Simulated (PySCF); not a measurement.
A PySCF script (with the pyscf-properties extension) for the NMR shieldings of `[CH3][Ge@@H]([C]#N)[C]#CC#N`, C5H4GeN2, on a GFN2-xTB geometry:

```python
import basis_set_exchange as bse
import numpy as np
from pyscf import gto, dft
from pyscf.prop import nmr

atoms = """
C    -2.020798   -0.536539   -0.129107
Ge   -0.529056    0.707565   -0.419470
C    -0.542405    2.127084    0.877134
N    -0.561279    2.976425    1.643280
C     1.141915   -0.167209   -0.144445
C     2.189780   -0.750303    0.041395
C     3.367381   -1.411275    0.237508
N     4.353947   -1.976899    0.400946
H    -2.974305   -0.029138   -0.256947
H    -1.979713   -0.947916    0.877882
H    -1.966469   -1.358906   -0.839022
H    -0.477800    1.366426   -1.771052
"""
names = dict.fromkeys(["C", "Ge", "N", "H"], "pcSseg-1")
basis = {el: gto.basis.parse(bse.get_basis(n, elements=[el], fmt="nwchem")) for el, n in names.items()}
mol = gto.M(atom=atoms, basis=basis, charge=0, verbose=0)
mf = dft.RKS(mol, xc="PBE0")
mf.grids.level = 2
mf.grids.alignment = dft.numint.BLKSIZE   # the property module wants whole blocks of grid points
mf.conv_tol = 1e-9
mf.kernel()

calc = nmr.RKS(mf)   # GIAO
C = mf.mo_coeff
Co = C[:, mf.mo_occ > 0]
resp = mf.gen_response(singlet=True, hermi=2)
def vind(x):   # induced exchange potential for any number of trial vectors
    d = np.einsum("pi,xij,qj->xpq", C, 2 * x.reshape(-1, C.shape[1], Co.shape[1]), Co, optimize=True)
    return np.einsum("xpq,pi,qj->xij", resp(d - d.transpose(0, 2, 1)), C, Co, optimize=True).ravel()
mo1, _ = nmr.rhf.solve_mo1(calc, with_cphf=vind)
sigma = calc.kernel(mo1)
for i, s in enumerate(sigma):   # ppm
    w = np.linalg.eigvalsh((s + s.T) / 2)
    print("%2d %-2s iso %8.1f  s11 %8.1f  s22 %8.1f  s33 %8.1f" % (i, mol.atom_pure_symbol(i), w.mean(), *w))
```

Q: What does it print?

A: 
```
 0 C  iso    187.0  s11    179.3  s22    186.4  s33    195.3
 1 Ge iso   1496.3  s11   1421.7  s22   1463.1  s33   1604.1
 2 C  iso     67.4  s11    -46.3  s22    -43.3  s33    291.6
 3 N  iso    -97.5  s11   -299.0  s22   -297.2  s33    303.8
 4 C  iso     98.6  s11     -2.9  s22      1.9  s33    296.8
 5 C  iso     97.4  s11     14.2  s22     15.4  s33    262.5
 6 C  iso     76.1  s11    -30.8  s22    -30.6  s33    289.5
 7 N  iso    -43.6  s11   -229.3  s22   -226.1  s33    324.6
 8 H  iso     30.9  s11     25.6  s22     27.5  s33     39.5
 9 H  iso     30.6  s11     25.7  s22     28.0  s33     38.0
10 H  iso     31.0  s11     25.8  s22     27.9  s33     39.1
11 H  iso     26.8  s11     20.5  s22     21.3  s33     38.6
```

These numbers come from an equivalent density-fitted implementation of the same equations, which agrees with the script to about 0.01 ppm for H and up to a few tenths of a ppm for heavy atoms, so last digits may differ.

Relativistic effects, spin–orbit coupling among them, are left out; they matter for Ge and for the light atoms bonded to it.

Size and cost of the density-fitted run: 180 basis functions, 62 s wall time on 1 thread of an Arm Neoverse N1, shared host; peak memory 0.84 GiB.
